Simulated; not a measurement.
Ga(NH2tBu)Cl3 (C4H11Cl3GaN), relaxed as a singlet with RKS PBE-D4/def2-SVP, starting from the GFN2-xTB geometry. Force threshold 0.03 eV/Å.

Start:

```xyz
20

Ga    0.720   -2.675    0.085
N    -0.433   -0.768    0.449
C    -0.176    0.615   -0.013
C    -1.284    1.531    0.516
C     1.183    1.049    0.527
C    -0.166    0.609   -1.537
H    -1.359   -1.060    0.128
H    -0.471   -0.777    1.472
H    -2.258    1.214    0.149
H    -1.116    2.553    0.187
H    -1.304    1.526    1.605
H     1.197    1.006    1.614
H     1.957    0.387    0.143
H     1.406    2.066    0.218
H     0.621   -0.053   -1.895
H    -1.119    0.259   -1.929
H     0.019    1.609   -1.918
Cl   -0.645   -3.811    1.250
Cl    2.607   -2.322    0.947
Cl    0.620   -2.958   -1.997
```

| step | energy (eV) | largest force component (eV/Å) | SCF passes |
| --- | --- | --- | --- |
| 1 | -95716.0778 | 1.331 | 20 |
| 2 | -95716.3243 | 0.636 | 19 |
| 3 | -95716.3553 | 0.240 | 19 |
| 4 | -95716.3627 | 0.103 | 20 |
| 5 | -95716.3634 | 0.042 | 21 |
| 6 | -95716.3635 | 0.062 | 20 |
| 7 | -95716.3636 | 0.019 | 21 |

Force components are those of the run's own axes.

End:

```xyz
20

Ga    0.662   -2.539    0.092
N    -0.449   -0.809    0.468
C    -0.159    0.593   -0.018
C    -1.273    1.512    0.509
C     1.203    1.023    0.538
C    -0.151    0.579   -1.550
H    -1.395   -1.088    0.159
H    -0.511   -0.808    1.500
H    -2.268    1.200    0.131
H    -1.101    2.555    0.178
H    -1.305    1.514    1.619
H     1.212    1.002    1.648
H     2.015    0.359    0.184
H     1.425    2.059    0.218
H     0.639   -0.087   -1.948
H    -1.122    0.226   -1.956
H     0.023    1.603   -1.931
Cl   -0.663   -3.814    1.285
Cl    2.644   -2.213    0.937
Cl    0.573   -2.866   -2.061
```

By distances, no bond broke or formed. The bond that changes most is Ga1–N2, from 2.26 to 2.09 Å (atoms count from 1).

No frequencies were taken in this run, so the end may be a saddle point.

Hardware: 2 threads of AMD EPYC 7R13 on a shared host and a share (18 GiB) of an NVIDIA H100 80GB HBM3. Wall time 12 s, peak host memory 0.87 GiB.
